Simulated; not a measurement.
All-electron atom: Pu II in [Rn] 5f6 7s1. All-electron calculation, scalar-relativistic Kohn-Sham, BLYP, spin-polarised, spherical densities, finite nucleus; open shells are filled with parallel spins first (spin-orbit coupling, left out, can overturn this in heavy ions); Fermi nuclear charge, rms radius 5.8948 fm. Program: a radial shooting solver on a logarithmic mesh with Libxc functionals.

Radial electron density D(r) = 4 pi r^2 rho(r):

```
   r/bohr * D(r) (the largest magnitude, 186, reaches the edge; | marks zero)
 0.001187 |        *
 0.001622 |            *
 0.002233 |                  *
 0.003076 |                        *
 0.004235 |                               *
 0.005833 |                                     *
 0.008032 |                                        *
  0.01097 |                                      *
  0.01511 |                                   *
  0.02081 |                                    *
  0.02866 |                                              *
  0.03947 |                                                      *
  0.05435 |                                                 *
  0.07485 |                                           *
   0.1023 |                                                   *
   0.1408 |                                               *
   0.1939 |                                *
   0.2671 |                                     *
   0.3678 |                            *
   0.5065 |             *
   0.6919 |           *
   0.9529 |      *
    1.312 |   *
    1.807 | *
    2.489 |*
    3.427 *
    4.682 *
    6.448 *
    8.879 *
```

D(r) has 4 maxima, at r = 0.00823, 0.0411, 0.115, 0.282 bohr, and minima at 0.0166, 0.0725, 0.202 bohr, inside which lie 1.83, 10.82, 30.12 electrons.

The calculation behind this took 0.37 s (wall time) on one thread (processor not recorded).
